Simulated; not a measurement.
Reactions of CH₅BFNO, SMILES `NBOCF`.

Isolated molecules relaxed with PBE0-D4/def2-TZVP; ΔE leaves out vibrations. CBS: MP2 limit from def2 TZ/QZ plus the TZ coupled-cluster correction, frozen cores. This one scheme is used for every species. DFT in def2-TZVPP. For Ge outer-core shells are correlated without core-valence functions, which leaves a few kJ/mol of doubt a bond. Scalar relativity is left out up to krypton. Each species was taken in one conformer, which may not be the lowest.

```json
{"reaction": "`NBOCF` → `NC(O)BF`", "PBE-D4 (kJ/mol)": "118", "ωB97X-V (kJ/mol)": "125", "B2PLYP (kJ/mol)": "127"}
{"reaction": "`NBOCF` + `NCS` → `NBC(N)S` + `OCF`", "PBE-D4 (kJ/mol)": "102", "ωB97X-V (kJ/mol)": "115", "B2PLYP (kJ/mol)": "117"}
{"reaction": "`NBOCF` → `COB(N)F`", "PBE-D4 (kJ/mol)": "-169", "ωB97X-V (kJ/mol)": "-174", "B2PLYP (kJ/mol)": "-180"}
{"reaction": "`NBOCF` + `[OH][AlH][OH]` → `[OH][AlH][O]CF` + `NBO`", "PBE-D4 (kJ/mol)": "-9", "ωB97X-V (kJ/mol)": "-9", "B2PLYP (kJ/mol)": "-7"}
{"reaction": "`NBOCF` + H–F → `NBF` + `OCF`", "PBE-D4 (kJ/mol)": "-25", "ωB97X-V (kJ/mol)": "-26", "B2PLYP (kJ/mol)": "-27"}
{"reaction": "`NBOCF` + `CCCl` → `CC(Cl)BN` + `OCF`", "PBE-D4 (kJ/mol)": "106", "ωB97X-V (kJ/mol)": "115", "B2PLYP (kJ/mol)": "118"}
{"reaction": "`NBOCF` + H–F → `FBOCF` + NH₃", "PBE-D4 (kJ/mol)": "-24", "ωB97X-V (kJ/mol)": "-30", "B2PLYP (kJ/mol)": "-31"}
{"reaction": "`NBOCF` + `[SH][GeH3]` → `NB[S][GeH3]` + `OCF`", "PBE-D4 (kJ/mol)": "37", "ωB97X-V (kJ/mol)": "47", "B2PLYP (kJ/mol)": "49"}
{"reaction": "`NBOCF` + `[SiH3]S` → `FCOB[SiH2]S` + NH₃", "PBE-D4 (kJ/mol)": "135", "ωB97X-V (kJ/mol)": "145", "B2PLYP (kJ/mol)": "150"}
{"reaction": "`NBOCF` + H₂ → `BOCF` + NH₃", "PBE-D4 (kJ/mol)": "108", "ωB97X-V (kJ/mol)": "102", "B2PLYP (kJ/mol)": "102"}
```

(1) Give the CCSD(T)/CBS values in the same order. (An estimate is asked.)

Largest T1 diagnostic: 0.013, for `FCOB[SiH2]S`.

Results:

(1) Computed: 121, 112, -182, -6, -19, 112, -25, 44, 141, 101 kJ/mol.

Wall-clock times of runs on species here (2 to 12 atoms): PBE-D4/def2-TZVPP single point (21 runs), 0.1 to 4.2 s each on 2 to 4 threads, plus one NVIDIA H100 GPU for one of the runs; PBE0-D4/def2-TZVP vibrational analysis (17 runs), 0.15 s to 2.9 min each on 2 to 4 threads. They ran on various AMD EPYC, Arm Neoverse and Intel Xeon processors (where recorded). Some hosts and some GPUs were shared, so the times are rough. The program was a development build.
